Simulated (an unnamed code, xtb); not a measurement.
Isomers of C3H9BO2 in order of energy

7 gas-phase structures of C3H9BO2, from a drawn sample of its isomers (lower ones may exist). Each was relaxed with GFN2-xTB; where two conformers were screened, the lower at r2SCAN-D4/def2-SVP is listed:

A. `CCCB(O)O`, a singlet
B. `CC(C)B(O)O`, a singlet
C. `BO[C@H](C)OC`, a singlet
D. `COB(C)OC`, a singlet
E. `CCOB(C)O`, a singlet
F. `CCOBOC`, a singlet
G. `CCB(O)OC`, a singlet

**Question.** Make a reasoned guess at their ranking by r2SCAN-D4/def2-SVP single-point energy.

**Answer.** Calculated order at r2SCAN-D4/def2-SVP: A (0.000), B (0.173), E (0.338), G (0.529), D (0.890), F (1.230), C (3.008) eV.

Energies above the lowest of each column, in eV; the last columns are at B3LYP/def2-SVP geometries and were run for some of them only (a dash: not run or not comparable):

```tsv
structure	GFN2-xTB	HF/STO-3G	r2SCAN-D4/def2-SVP	B3LYP/def2-SVP	CCSD(T)/def2-SVP + ΔMP2/def2-TZVPP
A	0.000	0.041	0.000	0.000	0.000
B	0.105	0.226	0.173	0.175	0.131
E	0.113	0.000	0.338	0.284	0.409
G	0.263	0.081	0.529	0.460	0.581
D	0.410	0.004	0.890	–	–
F	0.115	0.280	1.230	–	–
C	1.169	1.985	3.008	–	–
```

CCSD(T)/def2-SVP + ΔMP2/def2-TZVPP puts A lowest of those it was run on; HF/STO-3G picks E. Flexible structures stand in one conformer each, not always the lowest. Frequencies (GFN2-xTB) were run for A, B, E, G alone. ΔMP2 is the change of the MP2 energy from the smaller to the larger basis.

Over these structures GFN2-xTB departs from r2SCAN-D4/def2-SVP by 0.518 eV on average once a common shift is removed. The r2SCAN-D4/def2-SVP energy: about 2.5 s on a shared host (unnamed code).

Hardware used for the timed runs behind this: 2 threads of Arm Neoverse V2. The machines were shared, and the unnamed code was a development build.
